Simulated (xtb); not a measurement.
In(H)(vinyl)(OH) (C2H5InO), SMILES C=[CH][InH][OH]. All values are semi-empirical tight-binding results from xtb (GFN2-xTB unless named), good for trends rather than for accurate numbers. Geometry: GFN2-xTB. The structure was generated by enumeration; whether it is a known compound was not checked. The values are those of a single conformer.

Optimised geometry:

Bond lengths (Å): In1–H2 1.717, In1–C3 2.217, In1–O8 1.942, C3–C4 1.318, C3–H5 1.080, C4–H6 1.084, C4–H7 1.086, O8–H9 0.955. Bond angles (°): H2–In1–C3 129.4, H2–In1–O8 109.5, C3–In1–O8 121.2, In1–C3–C4 120.7, In1–C3–H5 117.9, C4–C3–H5 121.4, C3–C4–H6 122.8, C3–C4–H7 121.8, H6–C4–H7 115.4, In1–O8–H9 122.9.

For metal compounds this method's bond lengths and energies can be far off.

- point group as xtb finds it: Cs
- orbital gap: 3.80 eV
- zero-point energy: 34.9 kcal/mol
- G − E(el) at 298.15 K (modified RRHO): 14.8 kcal/mol

Task: Give the atomic charges and the Wiberg bond orders between heavy atoms. (The exact figures need the calculation; the answer reports its results.)

Result: charges (e) In1 0.23, H2 -0.04, C3 -0.08, C4 -0.06, H5 0.07, H6 0.05, H7 0.07, O8 -0.54, H9 0.29. Bond orders In1–C3 0.74, C3–C4 1.99, In1–O8 1.06.
